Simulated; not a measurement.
Values are calculated unless marked as measured or tabulated.
Kinetic energies: the exact non-interacting value of the Kohn-Sham orbitals and orbital-free approximations, in hartree. Species: Xe3+ [Kr] 4d10 5s2 5p3; Kr3+ [Ar] 3d10 4s2 4p3; He+ 1s1; Re2+ [Xe] 4f14 5d5. Level of theory: non-relativistic Kohn-Sham, exchange-only PBE, spin-polarised, spherical densities, point nucleus (a radial shooting solver on a logarithmic mesh with Libxc functionals). Every spin shell is full or empty, so the densities are truly spherical. Functionals are evaluated on that one density, not self-consistently.

| functional | Xe3+ | Kr3+ | He+ | Re2+ |
|---|---|---|---|---|
| exact | 7229.10 | 2749.08 | 1.98771 | 15783.0 |
| Thomas-Fermi | 6853.9 | 2587.2 | 1.8151 | 15034 |
| von Weizsacker | 2931.2 | 1276.6 | 1.9877 | 5714.9 |
| TF + vW | 9785.0 | 3863.8 | 3.8028 | 20748 |
| TF + vW/5 | 7440.1 | 2842.6 | 2.2127 | 16177 |
| LC94 | 7233.0 | 2749.9 | 2.0267 | 15781 |
| APBEK | 7236.6 | 2752.0 | 2.0239 | 15785 |
| revAPBEK | 7248.9 | 2758.0 | 2.0417 | 15808 |
| Thakkar | 7184.9 | 2735.7 | 2.0310 | 15658 |
| Pearson | 7163.3 | 2719.4 | 1.9358 | 15643 |

Time and hardware: 4 timed runs behind this took 0.09 to 0.4 s of wall time each, on one thread (processor not recorded).
